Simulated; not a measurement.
`CC(C)(C)[NH][Zr]([F])([F])[F]` + `C=CN[SiH3]` → `C=CN([SiH3])C(C)(C)C` + `[NH2][Zr]([F])([F])[F]`  (substitution at a C–N bond)

Gas-phase electronic energies from the program, PBE0-D4/def2-TZVP geometries. CCSD(T)/CBS adds triple-zeta CCSD(T) − MP2 to the extrapolated MP2 energy (def2 sets, frozen cores). This one scheme is used for every species. DFT in def2-TZVPP. B3LYP here is the variant with VWN-RPA as its local correlation; programs differ in this. def2 core potentials past Kr. For Zr outer-core shells are correlated without core-valence functions, which leaves a few kJ/mol of doubt a bond. Each species was taken in one conformer, which may not be the lowest.

```csv
level,ΔE (kJ/mol),difference from CCSD(T)/CBS
r2SCAN-D4,27.4,1.5
B3LYP-D4,25.4,-0.5
BHLYP-D4,27.9,2.0
PBE-QIDH,27.6,1.7
revPBE,36.9,11.0
PBE0,30.9,5.0
BHLYP,35.5,9.6
RPA@PBE/def2-TZVPP,29.2,3.3
MP2/def2-SVP,35.0,9.1
HF/def2-TZVPP,41.3,15.4
SCS-MP2/def2-TZVPP,29.0,3.1
CCSD(T)/def2-TZVPP,27.6,1.7
MP2/def2-QZVPP,24.7,-1.2
SCS-MP2/def2-QZVPP,28.1,2.2
HF/CBS(def2),40.8,14.9
CCSD/CBS(def2),27.9,2.0
CCSD(T)/CBS,25.9,0
```

Largest T1 diagnostic among the species: 0.017.

At CCSD(T), def2-SVP lies +9.5 kJ/mol from the extrapolated value and def2-TZVPP +1.7 kJ/mol. The D4 term adds −11.1 kJ/mol with B3LYP and −6.5 kJ/mol with PBE0; it sums over pairs of atoms, weighted by their polarisabilities, and B3LYP, whose exchange is more repulsive, gets the larger term.

CCSD(T)/CBS has its own doubt, a few kJ/mol and more with outer-core shells, so smaller differences from it don't rank the levels.

Wall-clock times of runs on species here (7 to 23 atoms): CCSD(T)/def2-SVP single point (4 runs), 3.9 to 15 s each on 2 to 5 threads, plus one NVIDIA H100 GPU for 2 of the runs; PBE0-D4/def2-TZVP vibrational analysis (2 runs), 58 to 86 s each on 2 to 4 threads, plus one NVIDIA H100 GPU for one of the runs. They ran on AMD EPYC 7R13 or Arm Neoverse V2. The hosts and some GPUs were shared with other jobs. The program was a development build.
